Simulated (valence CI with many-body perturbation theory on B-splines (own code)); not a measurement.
# Fr81+ in brief

Computed by valence CI with perturbative core correlation (CI+MBPT): four valence electrons over a frozen Dirac-Fock core [He], a basis of 11 s, 11 p, 9 d, 7 f, 5 g, 2 h, 1 i functions for each j, with the one-electron correlation potential Σ1 (screened to all orders), the two-electron term Σ2, the three-electron term Σ3, Breit, model QED; selected single and double excitations, second order for the rest (own B-spline code, finite nucleus).

No measured spectrum was set against this ion. As an estimate, large intervals hold to a few tenths of a per cent, small ones and those within an open d or f shell to about a per cent. Among the levels kept, up to 280 cm⁻¹ of a level comes from second order outside the variational space, and about a tenth of that is noise between levels of different J, which matters for small intervals.

Levels are named by their leading jj configuration (3d3/2^4 stands for four electrons in 3d with j = 3/2), which in mixed levels can hold well under half, so a name can repeat and another be missing.

Rates and lifetimes use the calculated energies. Strong lines usually hold to 10 to 20 %, long lifetimes can be off by a factor of two.

Task: What is the ground level?

Result: (2s^2 2p1/2^2) J=0, composition 68 % 2s2 2p2 3P + 32 % 2s2 2p2 1S.

Task: What is the ionisation energy?

Result: 27066 eV; NIST lists 27060 ± 160 eV (theoretical).

Task: How well does LS coupling describe the low levels?

Result: Among the lowest 20 levels the leading LS term, summed over configurations, holds 67 % on average. For single configurations the figures are 67 % in LS and 100 % in jj coupling. Terms mix most in the J = 1 level at 3544 eV, where the leading one holds 32 %.

Task: Among levels below 20074 eV, which E1 lines absorb most strongly from the ground level?

Result: to (2s^2 2p1/2 3d3/2) J=1 at 0.07496 nm, f = 1.02; to (2s 2p1/2^2 2p3/2) J=1 at 0.3498 nm, f = 0.361; to (2s 2p1/2^2 3p1/2) J=1 at 0.07803 nm, f = 0.295.

Task: What are the static dipole polarisabilities of the lowest levels?

Result: (2s^2 2p1/2^2) J=0 2.75e-05 bohr³, of which the core gives 9.77e-08.

Timing: the run behind this needed 3.3 min of wall time on one thread of Arm Neoverse V2. The host was shared with other jobs, which can slow a run.
